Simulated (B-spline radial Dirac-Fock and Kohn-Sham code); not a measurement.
## X-ray emission lines of Bh¹⁵⁺

System: the Bh¹⁵⁺ ion, [Rn] 5f6 (tabulated as the ground configuration, which this calculation does not bear out).

Level of theory: Dirac-Fock energy differences between relaxed states, corrected for Breit and QED terms; a radial atomic solver. A line energy is the difference of two single-hole energies; the list is a selection of electric-dipole transitions between resolved j subshells. Correlation and solid-state effects are left out.

| line | energy (eV) | wavelength (Å) |
| --- | --- | --- |
| Kβ2' | 167087.6 | 0.074203 |
| Kβ2'' | 166523.8 | 0.074454 |
| Kβ1 | 162298.4 | 0.076393 |
| Kβ3 | 160302.7 | 0.077344 |
| Kα1 | 144379.7 | 0.085874 |
| Kα2 | 136098.9 | 0.091099 |
| Lγ4 | 33421.4 | 0.37097 |
| Lγ6 | 32529.4 | 0.38114 |
| Lγ3 | 32035.2 | 0.38703 |
| Lγ2 | 31471.4 | 0.39396 |
| Lγ1 | 31344.5 | 0.39555 |
| Lγ5 | 30194.9 | 0.41061 |
| Lβ3 | 27245.9 | 0.45506 |
| Lβ1 | 26934.8 | 0.46031 |
| Lβ4 | 25250.3 | 0.49102 |
| Lβ5 | 24272.9 | 0.51079 |
| Lβ7 | 23833.2 | 0.52022 |
| Lη | 23719.5 | 0.52271 |
| Lβ2 | 23159.2 | 0.53536 |
| Lβ15 | 23063.7 | 0.53757 |
